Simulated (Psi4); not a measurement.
Someone meant to run MN15/def2-SV(P) in Psi4 1.11 on C4H4S, charge +1, doublet, at a GFN2-xTB geometry (a state made from the parent by changing its charge; the spin is typed, not shown lowest).

The Psi4 input:
```
memory 2 MB

molecule {
1 2
C 
C  1 1.412830
C  2 1.353149 1 112.356380
S  3 1.802820 2 111.209875 1 -0.000001
C  1 1.406863 2 112.642474 3 0.000000
H  1 1.078756 5 123.187279 4 -180.000000
H  2 1.077038 3 124.171521 4 -180.000000
H  3 1.075150 2 129.145585 7 0.000001
H  5 1.076719 1 125.111755 6 -0.000000
}

set {
  basis def2-sv(p)
  reference uks
}

energy('mn15')
print_variables()
```

The log (banner, timings and long lists left out):

```
Traceback (most recent call last):
  File "psi4", line 357, in <module>
  File "site-packages/psi4/driver/inputparser.py", line 702, in process_input
  File "__init__.py", line 208, in sub
  File "site-packages/psi4/driver/inputparser.py", line 258, in process_memory_command
  File "site-packages/psi4/driver/p4util/util.py", line 215, in set_memory
psi4.driver.p4util.exceptions.ValidationError: set_memory(): Requested 1.91 MiB (2.0 MB); minimum 250 MiB (263 MB). Please, sir, I want some more.
```

### Question
What went wrong, and how is it mended?

### Answer
The memory is far too small. The program stops before any SCF cycle: `psi4.driver.p4util.exceptions.ValidationError: set_memory(): Requested 1.91 MiB (2.0 MB); minimum 250 MiB (263 MB). Please, sir, I want some more.`. Mend: memory 2 GB.
```diff
-memory 2 MB
+memory 2 GB
```
The mended run converges to -552.07572 Eh.
